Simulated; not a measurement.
`C[S][Ge][Cl]` + `[CH3][In]([SH])[SH]` → `C[S][Ge][SH]` + `[CH3][In]([SH])[Cl]`  (redistribution)

Program: an electronic-structure code. Geometries: PBE0-D4/def2-TZVP. ΔE: electronic, gas phase. CBS: MP2 limit from def2 TZ/QZ plus the TZ coupled-cluster correction, frozen cores. Functionals use def2-TZVPP. Elements past krypton have def2 core potentials. For Ge, In outer-core shells are correlated without core-valence functions, which leaves a few kJ/mol of doubt a bond. Scalar relativity is left out up to krypton. Each species was taken in one conformer, which may not be the lowest.

`C[S][Ge][Cl]`:

Cartesian coordinates in Å:
```
C 0.897 0.161 0.314
S 0.053 -1.425 0.115
Ge -2.013 -1.166 -0.652
Cl -2.158 1.024 -0.850
H 1.203 0.257 1.355
H 1.779 0.164 -0.325
H 0.239 0.985 0.043
```

`[CH3][In]([SH])[SH]`:

```xyz
9

C     1.210   -0.399    1.087
In   -0.397   -0.086   -0.287
S    -1.915   -1.812   -0.929
S    -0.878    2.004   -1.345
H     1.206   -1.430    1.440
H     1.099    0.276    1.936
H     2.158   -0.188    0.592
H    -2.620   -1.013   -1.746
H     0.139    2.647   -0.747
```

`C[S][Ge][SH]`:

Z-matrix (Å, degrees):
```
C
S 1 1.814
H 1 1.089 2 109.1
H 1 1.091 2 111.1 3 120.3
H 1 1.089 2 109.1 3 -119.4
Ge 2 2.216 1 101.2 3 -120.5
S 6 2.244 2 97.0 1 -180.0
H 7 1.345 6 98.7 2 0.0
```

`[CH3][In]([SH])[Cl]`:

Cartesian coordinates in Å:
```
C -0.944 -0.178 1.267
In 0.375 -0.050 -0.399
S 0.565 1.617 -2.079
Cl 1.941 -1.758 -0.752
H -0.768 -1.117 1.788
H -0.760 0.659 1.941
H -1.977 -0.133 0.920
H 1.568 0.961 -2.687
```

```tsv
level	ΔE (kJ/mol)
ωB97X-V	-9.4
ωB97M-V	-7.8
```

What does CCSD(T)/CBS give? (Best estimate.)

The calculation gave: -10.0 kJ/mol. The listed levels differ from it by 0.6, 2.2 kJ/mol.

Largest T1 diagnostic among the species: 0.014.

In def2-TZVPP, CCSD(T) changes the Hartree–Fock value by +5.4 kJ/mol (the triples alone add +0.9 kJ/mol) and MP2 changes it by +5.1 kJ/mol.

CCSD(T)/CBS has its own doubt, a few kJ/mol and more with outer-core shells, so smaller differences from it don't rank the levels.

Wall times of runs on species here (7 to 9 atoms): PBE0-D4/def2-TZVPP single point (4 runs), 2.9 to 5 s each on 2 to 4 threads; B97M-V/def2-TZVPP single point (3 runs), 7 to 10 s each on 2 to 4 threads; PBE0-D4/def2-TZVP relaxation (4 runs), 16 to 28 s each on 2 to 4 threads, plus one NVIDIA H100 GPU for one of the runs; PBE0-D4/def2-TZVP vibrational analysis (3 runs), 1.9 to 2.8 min each on 2 to 4 threads. They ran on various AMD EPYC, Arm Neoverse and Intel Xeon processors (where recorded). Some hosts and some GPUs were shared, and the program was a development build.
